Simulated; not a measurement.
Polarisabilities and homonuclear dispersion coefficients (atomic units). Method: scalar-relativistic Kohn-Sham, LDA (Slater exchange, VWN5 correlation), spin-polarised, spherical densities, finite nucleus; Fermi nuclear charge, rms radius of each element as measured or else 0.836 A^(1/3) + 0.57 fm; computed with a radial shooting solver on a logarithmic mesh with Libxc functionals. Response by self-consistent Sternheimer equations with the Hartree and adiabatic LDA kernel, the relativistic mass of each level held fixed and spin-orbit coupling left out. For heavy and open-shell atoms this level of theory can miss by tens of per cent. "Uncoupled" leaves out the induced potential. Quadrupole and octupole values are given only where no p, d or f shell is open.

species  configuration  alpha1 (bohr^3)  alpha1, uncoupled  alpha2 (bohr^5)  alpha3 (bohr^7)     C6     C8  recommended alpha1
Hg                [Hg]            33.76              68.34            245.4             3936  327.9  12490      33.91 +/- 0.34
Tl+               [Hg]            19.33              38.67            89.13            936.0  155.7   3928                   -
Pb2+              [Hg]            12.95              25.31            44.08            350.4  89.94   1719                   -
Bi3+              [Hg]            9.387              17.93            25.40            163.5  57.56  889.9                   -
Po4+              [Hg]            7.148              13.38            16.05            87.09      -      -                   -
At5+              [Hg]            5.630              10.35            10.79            50.76  28.10  315.1                   -
Rn6+              [Hg]            4.545              8.223            7.597            31.59  20.78  204.7                   -
Fr7+              [Hg]            3.741              6.672            5.534            20.66  15.77  138.4                   -
Ra8+              [Hg]            3.126              5.505            4.141            14.06  12.23  96.57                   -

Recommended values: Schwerdtfeger and Nagle, table of static dipole polarisabilities (2023 update), measured or computed.

Timing: 9 timed runs behind this needed 1.3 to 3.8 s of wall time each (median 1.3 s), on one thread (processor not recorded).
